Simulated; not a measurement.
Reactions of CH$_{5}$BO$_{3}$, SMILES `OCB(O)O`.

Calculated with an electronic-structure code (gas phase, PBE0-D4/def2-TZVP geometries, no zero-point term in ΔE). CBS: MP2 limit from def2 TZ/QZ plus the TZ coupled-cluster correction, frozen cores. This one scheme is used for every species, atoms too. Functionals use def2-TZVPP. Open shells (•) are unrestricted, without spin–orbit coupling. Spin–orbit coupling would lower the free atoms: a little for B, C, O. def2 core potentials past Kr. For I, Te outer-core shells are correlated without core-valence functions, so the limit isn't a true one: a few kJ/mol of doubt a bond, and 10 to 20 or more in all where bonds break to atoms. One conformer a species, not always the lowest.

```json
{"reaction": "`OCB(O)O` → B• + C• + 5 H• + 3 O•", "ωB97M-V (kJ/mol)": "4151", "PBE-D4 (kJ/mol)": "4235", "r2SCAN-D4 (kJ/mol)": "4149", "CCSD(T)/CBS(def2) (kJ/mol)": "4138"}
{"reaction": "`OCB(O)O` + H₂ → `OBCO` + H₂O", "ωB97M-V (kJ/mol)": "125", "PBE-D4 (kJ/mol)": "121", "r2SCAN-D4 (kJ/mol)": "129", "CCSD(T)/CBS(def2) (kJ/mol)": "120"}
{"reaction": "`OCB(O)O` + HI → `OB(O)CI` + H₂O", "ωB97M-V (kJ/mol)": "-30", "PBE-D4 (kJ/mol)": "-35", "r2SCAN-D4 (kJ/mol)": "-32", "CCSD(T)/CBS(def2) (kJ/mol)": "-46"}
{"reaction": "`OCB(O)O` + CH₄ → `CB(O)CO` + H₂O", "ωB97M-V (kJ/mol)": "153", "PBE-D4 (kJ/mol)": "146", "r2SCAN-D4 (kJ/mol)": "155", "CCSD(T)/CBS(def2) (kJ/mol)": "149"}
{"reaction": "`OCB(O)O` + NH₃ → `NB(O)CO` + H₂O", "ωB97M-V (kJ/mol)": "44", "PBE-D4 (kJ/mol)": "40", "r2SCAN-D4 (kJ/mol)": "44", "CCSD(T)/CBS(def2) (kJ/mol)": "40"}
{"reaction": "`OCB(O)O` + H–F → `OB(O)F` + CH₃OH", "ωB97M-V (kJ/mol)": "-127", "PBE-D4 (kJ/mol)": "-120", "r2SCAN-D4 (kJ/mol)": "-131", "CCSD(T)/CBS(def2) (kJ/mol)": "-122"}
{"reaction": "`OCB(O)O` + NH₃ → `NB(O)O` + CH₃OH", "ωB97M-V (kJ/mol)": "-72", "PBE-D4 (kJ/mol)": "-69", "r2SCAN-D4 (kJ/mol)": "-74", "CCSD(T)/CBS(def2) (kJ/mol)": "-72"}
{"reaction": "`OCB(O)O` + H–F → `OB(O)CF` + H₂O", "ωB97M-V (kJ/mol)": "25", "PBE-D4 (kJ/mol)": "24", "r2SCAN-D4 (kJ/mol)": "24", "CCSD(T)/CBS(def2) (kJ/mol)": "29"}
{"reaction": "`OCB(O)O` + `CC(C)[TeH]` → `CC(C)[Te]B(O)O` + CH₃OH", "ωB97M-V (kJ/mol)": "-21", "PBE-D4 (kJ/mol)": "-29", "r2SCAN-D4 (kJ/mol)": "-27", "CCSD(T)/CBS(def2) (kJ/mol)": "-29"}
{"reaction": "`OCB(O)O` → `[CH2]` (triplet) + `OB(O)O`", "ωB97M-V (kJ/mol)": "273", "PBE-D4 (kJ/mol)": "283", "r2SCAN-D4 (kJ/mol)": "245", "CCSD(T)/CBS(def2) (kJ/mol)": "268"}
```

Largest T1 diagnostic: 0.014, for B•.

Wall times of runs on species here (2 to 16 atoms): PBE0-D4/def2-TZVPP single point (19 runs), 0.05 to 4 s each on 2 to 4 threads, plus one NVIDIA H100 GPU for one of the runs; r2SCAN-D4/def2-TZVPP single point (19 runs), 0.2 to 6 s each on 2 to 4 threads, plus one NVIDIA H100 GPU for one of the runs; CCSD(T)/def2-TZVPP single point (19 runs), 0.1 s to 4.6 min each on 2 to 4 threads, plus one NVIDIA H100 GPU for 3 of the runs; PBE0-D4/def2-TZVP vibrational analysis (16 runs), 0.15 s to 3 min each on 2 to 4 threads, plus one NVIDIA H100 GPU for one of the runs. They ran on various AMD EPYC, Arm Neoverse and Intel Xeon processors (where recorded). Some hosts and some GPUs were shared, so the times are rough. The program was a development build.
